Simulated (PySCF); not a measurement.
**Correlation energy of P(2+) (phosphorus, charge +2)**

[Ne] 3s1 3p2, high-spin 4P determinant (an excited configuration). All numbers are calculated (PySCF 2.14, no relativity, point nucleus, in def2-TZVPPD). Frozen: [Ne]; 3 electrons correlated.

| level | correlation energy (mhartree) |
| --- | --- |
| CCSD | -15.99 |
| (T) | -0.09 |
| CCSD(T) | -16.08 |

Diagnostics: T1 = 0.0022, D1 = 0.0050, largest double amplitude 0.054.

Cost of the coupled-cluster step: roughly 0.5 core-seconds, for 3 correlated electrons.

Iterations:

```
CC2 = 0
CCSD nocc = (np.int64(3), np.int64(0)), nmo = (43, 43)
frozen orbitals [[0, 1, 2, 3, 4], [0, 1, 2, 3, 4]]
max_cycle = 100
direct = 0
conv_tol = 1e-08
conv_tol_normt = 1e-06
diis_space = 8
diis_start_cycle = 0
Init t2, MP2 energy = -0.0106806125180182
Init E_corr(UCCSD) = -0.0106806125191541
cycle = 1  E_corr(UCCSD) = -0.0140456387228078  dE = -0.0033650262  norm(t1,t2) = 0.0245941
cycle = 2  E_corr(UCCSD) = -0.0152378794438756  dE = -0.00119224072  norm(t1,t2) = 0.00969435
cycle = 3  E_corr(UCCSD) = -0.0159951003648037  dE = -0.000757220921  norm(t1,t2) = 0.00398953
cycle = 4  E_corr(UCCSD) = -0.0159874836594454  dE = 7.61670536e-06  norm(t1,t2) = 0.000298058
cycle = 5  E_corr(UCCSD) = -0.0159886120948099  dE = -1.12843536e-06  norm(t1,t2) = 3.8749e-05
cycle = 6  E_corr(UCCSD) = -0.0159883772052504  dE = 2.3488956e-07  norm(t1,t2) = 4.18655e-06
cycle = 7  E_corr(UCCSD) = -0.0159884840722038  dE = -1.06866953e-07  norm(t1,t2) = 5.71683e-07
cycle = 8  E_corr(UCCSD) = -0.015988468907841  dE = 1.51643628e-08  norm(t1,t2) = 1.25984e-07
cycle = 9  E_corr(UCCSD) = -0.0159884653925208  dE = 3.51532016e-09  norm(t1,t2) = 4.85581e-08
UCCSD converged
E(UCCSD) = -339.4586296120337  E_corr = -0.01598846539252081
UCCSD(T) correction = -8.55411699939643e-05
```
